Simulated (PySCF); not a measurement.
# Level dependence for SMILES Brc1ccccn1, C$_{5}$H$_{4}$BrN

Cartesian coordinates in Å; atom numbers follow the order of the lines, from 1:
```xyz
11

Br    1.337   -1.141   -0.339
C    -0.296   -0.276    0.091
C    -0.502    1.027   -0.375
C    -1.708    1.634   -0.044
C    -2.638    0.930    0.721
C    -2.313   -0.362    1.123
N    -1.159   -0.953    0.812
H     0.258    1.534   -0.970
H    -1.918    2.652   -0.383
H    -3.595    1.374    1.000
H    -3.012   -0.952    1.726
```

Two-component X2C with spin–orbit coupling, PySCF, PBE0-D3(BJ)/def2-SVP geometry. At PBE/pcSseg-1 (x2c-TZVPall-2c with free s on Br), spin–orbit X2C: σ(Br, atom 1), ppm = 2086; σ(C2), ppm = 29.4; Vzz(Br, atom 1), au = 7.562.

How do these values move with PBE0/pcJ-1 (dyall-v2z on Br), spin–orbit X2C; PBE0/pcJ-2 (dyall-v3z on Br), spin–orbit X2C; B3LYP/pcJ-1 (dyall-v2z on Br), spin–orbit X2C; BHandHLYP/pcJ-1 (dyall-v2z on Br), spin–orbit X2C; KT2/pcJ-1 (dyall-v2z on Br), spin–orbit X2C; PBE/pcJ-1 (dyall-v2z on Br), spin–orbit X2C?

Answers


```tsv
level	σ(Br, atom 1), ppm	σ(C2), ppm	Vzz(Br, atom 1), au	basis functions
PBE0/pcJ-1 (dyall-v2z on Br), spin–orbit X2C	2179	34.3	7.991	285
PBE0/pcJ-2 (dyall-v3z on Br), spin–orbit X2C	2176	29.4	7.794	530
B3LYP/pcJ-1 (dyall-v2z on Br), spin–orbit X2C	2120	27.9	8.087	285
BHandHLYP/pcJ-1 (dyall-v2z on Br), spin–orbit X2C	2242	34.7	8.295	285
KT2/pcJ-1 (dyall-v2z on Br), spin–orbit X2C	2138	44.3	7.596	285
PBE/pcJ-1 (dyall-v2z on Br), spin–orbit X2C	2067	28.5	7.757	285
```

σ(Br, atom 1), ppm: from 2067 (PBE/pcJ-1 (dyall-v2z on Br), spin–orbit X2C) to 2242 (BHandHLYP/pcJ-1 (dyall-v2z on Br), spin–orbit X2C). σ(C2), ppm: from 27.9 (B3LYP/pcJ-1 (dyall-v2z on Br), spin–orbit X2C) to 44.3 (KT2/pcJ-1 (dyall-v2z on Br), spin–orbit X2C). Vzz(Br, atom 1), au: from 7.562 (PBE/pcSseg-1 (x2c-TZVPall-2c with free s on Br), spin–orbit X2C) to 8.295 (BHandHLYP/pcJ-1 (dyall-v2z on Br), spin–orbit X2C).

Run times: 7 timed runs behind this (inputs of 11 atoms) needed 89 s to 19 min of wall time each (median 3.9 min), on 1 to 2 threads of various Arm Neoverse and Intel Xeon processors. For example: KT2/pcJ-1 Br:dyall-v2z NMR shielding, 95 s on one thread; PBE/pcJ-1 Br:dyall-v2z NMR shielding, 2.6 min on one thread; BHandHLYP/pcJ-1 Br:dyall-v2z NMR shielding, 3.9 min on one thread; B3LYP/pcJ-1 Br:dyall-v2z NMR shielding, 3.9 min on one thread; PBE0/pcJ-1 Br:dyall-v2z NMR shielding, 4.3 min on one thread; PBE0/pcJ-2 Br:dyall-v3z NMR shielding, 19 min on 2 threads. This isn't a like-for-like benchmark. The hosts were shared with other jobs.
